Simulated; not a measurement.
Reactions of trimethylsilanol.

Computed with an electronic-structure code on PBE0-D4/def2-TZVP structures; ΔE is electronic, products minus reactants. CCSD(T)/CBS is the MP2 limit (def2-TZVPP, def2-QZVPP) plus CCSD(T) − MP2 in def2-TZVPP, frozen cores. This one scheme is used for every species. DFT in def2-TZVPP. Elements past krypton have def2 core potentials. For Se, Ti, W outer-core shells are correlated without core-valence functions, which leaves a few kJ/mol of doubt a bond. Scalar relativity is left out up to krypton. Each species was taken in one conformer, which may not be the lowest. Close contacts that the SMILES don't draw, and that count in the energies: Cl···Zn 2.90 Å in `[CH3][Zn][S][Si](Cl)(Cl)Cl`.

| reaction | HF/CBS(def2) (kcal/mol) | PBE-D4 (kcal/mol) | B2PLYP (kcal/mol) | CCSD/CBS(def2) (kcal/mol) | CCSD(T)/CBS(def2) (kcal/mol) |
| --- | --- | --- | --- | --- | --- |
| `C[Si](C)(C)O` + `Cl[Si](Cl)(Cl)[SeH]` → `C[Si](C)(C)[Se][Si](Cl)(Cl)Cl` + H₂O | 11.7 | 0.4 | 6.3 | 3.1 | 1.5 |
| `C[Si](C)(C)O` + `[CH3][Zn][S][Si](Cl)(Cl)Cl` → `[CH3][Zn][S][Si](C)(C)C` + `O[Si](Cl)(Cl)Cl` | -0.3 | 0.7 | 0.3 | 0.6 | 0.7 |
| `C[Si](C)(C)O` + `[NH2][Ti]([OH])([F])[Cl]` → `C[Si](C)(O)Cl` + `[CH3][Ti]([NH2])([OH])[F]` | 14.9 | 16.6 | 16.8 | 12.7 | 14.1 |
| `C[Si](C)(C)O` + NH₃ → `C[Si](C)(C)N` + H₂O | 13.6 | 11.3 | 12.7 | 11.5 | 11.3 |
| `C[Si](C)(C)O` + SiH₄ → `C[Si](C)(O)[SiH3]` + CH₄ | 4.2 | -2.1 | 1.9 | 2.1 | 1.6 |
| `C[Si](C)(C)O` + `NN` → `C[Si](C)(C)NN` + H₂O | 16.2 | 11.0 | 13.5 | 12.2 | 11.6 |
| `C[Si](C)(C)O` → `C[Si]C` + CH₃OH | 99.7 | 100.1 | 101.8 | 103.5 | 104.0 |
| `C[Si](C)(C)O` + `[CH3][W](=[O])(=[O])[Cl]` → `C[Si](C)(O)Cl` + `[CH3][W]([CH3])(=[O])=[O]` | 5.8 | 7.3 | 8.2 | 6.3 | 7.1 |
| `C[Si](C)(C)O` + PH₃ → `C[Si](C)(O)P` + CH₄ | -2.7 | -6.9 | -4.6 | -4.6 | -5.1 |
| `C[Si](C)(C)O` → `CCC[SiH2]O` | 24.2 | 26.6 | 26.4 | 26.1 | 26.3 |

Largest T1 diagnostic: 0.024, for `[NH2][Ti]([OH])([F])[Cl]`.

Wall times of runs on species here (3 to 19 atoms): PBE-D4/def2-TZVPP single point (24 runs), 0.25 to 81 s each on 2 to 8 threads, plus one NVIDIA H100 GPU for 5 of the runs; PBE0-D4/def2-TZVP vibrational analysis (19 runs), 0.8 s to 3.8 min each on 2 to 8 threads, plus one NVIDIA H100 GPU for 3 of the runs. They ran on various AMD EPYC, Arm Neoverse and Intel Xeon processors (where recorded). Some hosts and some GPUs were shared with other jobs. The program was a development build.
